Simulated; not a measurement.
Cartesian coordinates (Å):
```xyz
100

Si     1.3508    -1.3506    -0.4687
Si    -0.0054    -2.7085     0.8963
Si     0.0018    -0.0026    -1.8475
Si     2.7095    -2.7069    -1.8292
Si     2.7065     0.0068     0.8973
Si    -1.3661    -4.0912    -0.4339
Si    -1.3697    -1.3790    -3.1772
Si    -1.3560    -1.3538     2.2629
Si    -1.3505     1.3474    -0.4741
Si     1.3574    -4.1104    -3.1535
Si     1.3594    -4.0682     2.2470
Si     1.3761     1.3721    -3.1760
Si     1.3494     1.3548     2.2641
Si     4.1102    -1.3521    -3.1540
Si     4.0676    -1.3570     2.2477
Si     4.0879     1.3699    -0.4321
Si    -2.7188    -2.7271    -1.7914
Si    -2.7096    -0.0077     0.8907
Si     0.0262    -5.4600    -1.7518
Si    -0.1377    -2.8850    -4.5034
Si    -0.0050     0.0014     3.6237
Si     0.0028     2.7077     0.8917
Si     2.7245    -2.7239     3.6172
Si     2.8805     0.1399    -4.5035
Si     2.7228     2.7216    -1.7894
Si     5.4580    -0.0192    -1.7520
Si    -4.0874    -1.3733    -0.4397
Si     1.3602    -1.3616     4.9721
Si     1.3674     4.0880    -0.4372
Si    -2.7101    -5.4290     0.9620
Si    -2.7020    -2.6953     3.6491
Si    -2.8711    -0.1491    -4.5101
Si    -2.7063     2.7018    -1.8391
Si     0.1463     2.8755    -4.5069
Si     2.6899     2.7007     3.6512
Si     5.4242     2.7144     0.9648
Si    -4.0742    -4.0753     2.3256
Si    -4.1036     1.3447    -3.1653
Si    -4.0739     1.3590     2.2348
Si    -1.3731     1.3674     4.9662
Si    -1.3510     4.1037    -3.1621
Si    -1.3660     4.0698     2.2362
Si     4.0684     4.0756     2.3291
Si    -5.4267    -2.7176     0.9545
Si    -5.4547     0.0121    -1.7662
Si    -2.7338     2.7275     3.6057
Si    -0.0219     5.4550    -1.7599
Si     2.7097     5.4276     0.9586
H      3.5747    -3.5703    -0.9389
H      2.2394    -4.9760    -4.0257
H      2.2127    -4.9514     1.3706
H      0.4824    -4.9556     3.0961
H      4.9775    -2.2324    -4.0262
H      4.9541    -0.4789     3.0966
H      4.9516    -2.2089     1.3707
H     -3.5818    -3.5934    -2.6822
H     -0.8260    -6.3822    -2.5897
H      0.8889    -6.3048    -0.8473
H     -1.1261    -3.8522    -5.1121
H      0.5732    -2.1798    -5.6288
H      3.6006    -3.5991     4.4858
H      2.1731    -0.5754    -5.6248
H      3.8455     1.1270    -5.1178
H      3.5887     3.5861    -2.6791
H      6.3047    -0.8818    -0.8491
H      6.3783     0.8359    -2.5890
H      2.2174    -0.4904     5.8570
H      0.4905    -2.2201     5.8572
H     -3.5701    -6.3246     0.1038
H     -1.8284    -6.3042     1.8185
H     -3.5455    -1.8056     4.5289
H     -1.8171    -3.5327     4.5394
H     -3.8352    -1.1376    -5.1237
H     -2.1613     0.5626    -5.6320
H     -3.5738     3.5654    -0.9510
H     -0.5629     2.1676    -5.6317
H      1.1356     3.8412    -5.1166
H      1.7996     3.5419     4.5327
H      3.5285     1.8150     4.5397
H      6.3008     1.8334     1.8206
H      6.3186     3.5763     0.1072
H     -4.9444    -4.9447     3.2056
H     -4.9685     2.2234    -4.0415
H     -4.9545     2.2103     1.3538
H     -4.9640     0.4838     3.0829
H     -0.5057     2.2276     5.8519
H     -2.2321     0.4978     5.8510
H     -2.2304     4.9685    -4.0377
H     -0.4914     4.9597     3.0850
H     -2.2173     4.9504     1.3552
H      4.9370     4.9460     3.2099
H     -6.3172    -3.5815     0.0947
H     -6.3071    -1.8368     1.8066
H     -6.3700    -0.8453    -2.6065
H     -6.3068     0.8737    -0.8673
H     -3.6114     3.6046     4.4708
H     -0.8856     6.3018    -0.8580
H      0.8325     6.3754    -2.5976
H      1.8278     6.3070     1.8106
H      3.5734     6.3192     0.0999
```
Charge 0, multiplicity 1.

Predict the dipole moment, HOMO–LUMO gap and LUMO from the program with PBE-D3(BJ)/def2-SVP.


```yaml
dipole_moment: 0.02 D
HOMO–LUMO gap: 3.30 eV
LUMO: -2.54 eV
```
